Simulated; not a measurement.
The gradient vanishes at this geometry of [boric acid]+.

```xyz
7

O     -1.1180    -0.6266     0.1203
B      0.1364    -0.0306    -0.0526
O     -0.1023     1.3575     0.0615
O      1.3281    -0.5662    -0.1939
H     -1.8638    -0.4335    -0.4955
H      0.1484     1.8207     0.8974
H      1.4710    -1.5215    -0.3373
```
Charge +1, spin multiplicity 2.

### Question
A frequency calculation with PBE/def2-TZVP, unrestricted as run follows. What does it show?

### Answer
Minimum. Modes (cm⁻¹): 143, 290, 377, 413, 487, 506, 793, 806, 844, 865, 1062, 1507, 3541, 3570, 3682. At this point <S²> = 0.75.
